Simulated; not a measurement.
All-electron atom: the zinc ion Zn3+ in [Ne] 3s2 3p5.75 3d9 4f0.25 (fractional occupations, a model configuration).

Calculated with a radial shooting solver on a logarithmic mesh with Libxc functionals: Dirac Kohn-Sham, LDA (Slater exchange, VWN5 correlation), spin-unpolarised, spherical densities, finite nucleus; open shells fill j = l - 1/2 first; Fermi nuclear charge, rms radius 3.9283 fm.

Energy parts (eV):
| part | energy |
|---|---|
| total | -48701.730 |
| kinetic | 49589.551 |
| electron-nucleus | -116342.361 |
| Hartree | 19886.432 |
| exchange-correlation | -1835.353 |

Orbitals (lengths in bohr, moments of r in powers of bohr; r(90%) holds 90 % of the orbital's charge):
orbital,occ.,eigenvalue (eV),r(90%),<r>,<r^4>
1s1/2,2,-9552.979,0.0900,0.05038,0.00002998
2s1/2,2,-1203.342,0.351,0.2264,0.006366
2p1/2,2,-1066.760,0.321,0.1961,0.004527
2p3/2,4,-1042.929,0.326,0.1995,0.004795
3s1/2,2,-174.9165,1.01,0.6774,0.4537
3p1/2,2,-131.4434,1.07,0.6978,0.5721
3p3/2,3.75,-128.2995,1.09,0.7080,0.6061
3d3/2,4,-55.4068,1.36,0.8039,1.568
3d5/2,5,-55.0008,1.37,0.8085,1.604
4f5/2,0.25,-9.9359,7.25,5.001,1144
4f7/2,0,-9.9357,7.25,5.001,1144

The highest occupied level is 4f5/2 at -9.936 eV. The density falls to 0.001 e/bohr^3 at r = 2.65 bohr.

Run time: the run behind this needed 0.13 s on one thread (processor not recorded).
